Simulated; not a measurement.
Fl, configuration [Rn] 5f14 6d10 7s2 7p2 (a chosen configuration; the ground configuration is not known). Method: Dirac Kohn-Sham, exchange-only PBE, spin-unpolarised, spherical densities, finite nucleus; open shells are shared between the two j in proportion to 2j + 1; Fermi nuclear charge, rms radius 6.1 fm (estimated from 0.836 A^(1/3) + 0.57 fm); computed with a radial shooting solver on a logarithmic mesh with Libxc functionals.

X-ray form factor f0, the Fourier transform of the density (f0(0) = 114):

sin(theta)/lambda (1/angstrom),f0 (electrons)
0.05,112.313
0.1,108.265
0.15,103.171
0.2,97.722
0.25,92.322
0.3,87.195
0.4,78.064
0.5,70.367
0.6,63.838
0.8,53.429
1,45.696
1.25,38.690
1.5,33.536
2,25.767

Run time: the calculation behind this took 0.38 s on one thread of Intel Xeon Platinum 8259CL. The host was shared with other jobs.
